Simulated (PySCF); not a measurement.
## Spectroscopy problems

[PySCF 2.14.0 with density-fitted response routines: shielding tensors at PBE0/pcSseg-1 (GIAO); GFN2-xTB geometry; a single conformation; non-relativistic; fast rotation and ring inversion assumed for equivalent nuclei; no solvent model]

Chemical shifts δ = σref − σ; ¹H (σref 31.72), ¹³C (σref 186.93) against TMS, all at this level. Where no couplings were computed, multiplicities follow the n + 1 count of equivalent neighbours, and m marks all less simple cases (inequivalent or close neighbours, rings, F or P nearby). Acid and N–H amide carbonyl carbons lie up to 10 ppm further downfield in solution (hydrogen bonding). Shifts are as computed. Against solution values, carbons near 30 ppm lie about +3 ppm off and those near 130 ppm about +5 ppm; carbons on Cl a further +6 ppm. Of 1211 compounds with measured shifts, 218 miss one by over three times the rms of a fit or turn the order of signals round; such compounds aren't used in these exercises. Carbons bonded to Cl come out too deshielded. OH and NH positions are gas-phase values without hydrogen bonding to other molecules.

Q: C5H13ClOSi2. ¹H NMR (300 MHz, computed): δ 6.56 (t, 1H), 5.21 (s, 2H), 5.10 (d, 2H), 3.78 (s, 3H), 2.48 (q, 2H), 1.16 (t, 3H). ¹³C{¹H} NMR (computed): δ 176.7 (C), 146.1 (CH), 53.4 (CH3), 35.5 (CH2), 18.2 (CH3). What is it?

A: `[SiH2](/C(CC)=C/[SiH2]OC)Cl`. Rings plus π bonds: 1 (no ring in the answer). 5 carbon signals for 5 carbons: no two carbons are equivalent. Carbon types of the structure: 1 × C, 1 × CH, 1 × CH2, 2 × CH3, leaving 4 H on heteroatoms. δC 176.7: fully substituted alkene carbon. δC 146.1: alkene CH; as expected for a trigonal carbon in a double bond. δH 6.56: hydrogen on an alkene CH; a vinylic proton, deshielded by the sp2 carbon and the C=C anisotropy. δH 2.48: hydrogen on an allylic sp3 CH2; allylic position.

The data come from this structure; uniqueness wasn't tested.

Q: C4H5ClO2. ¹H NMR (300 MHz, computed): δ 7.42 (m, 1H), 6.19 (br s, 1H), 6.06 (d, 1H), 4.28 (d, 2H). ¹³C{¹H} NMR (computed): δ 170.1 (C), 155.3 (CH), 128.6 (CH), 50.4 (CH2). What is it?

A: SMILES OC(=O)/C=C/CCl. Rings plus π bonds: 2 (no ring in the answer). 4 carbon signals for 4 carbons: no two carbons are equivalent. Carbon types of the structure: 1 × C, 2 × CH, 1 × CH2, leaving 1 H on heteroatoms. δC 170.1: carboxylic acid carbon; it is a carbonyl in resonance with an O or N lone pair, the region of acids, esters and amides. δC 155.3: β carbon of a C=C–C=O unit; conjugation with the carbonyl draws π density from the β position. δC 128.6: α carbon of a C=C–C=O unit; the olefinic region. δH 4.28: hydrogen on an allylic sp3 CH2 bonded to Cl; its carbon carries Cl, an electronegative neighbour.

The shifts were computed for this structure.

Of two timed runs behind this (PBE0/pcSseg-1 NMR shielding; inputs of 12 to 22 atoms), the shorter took 25 s of wall time and the longer 92 s, on one thread of Arm Neoverse N1 (where recorded). Some hosts were shared, so the times are rough.
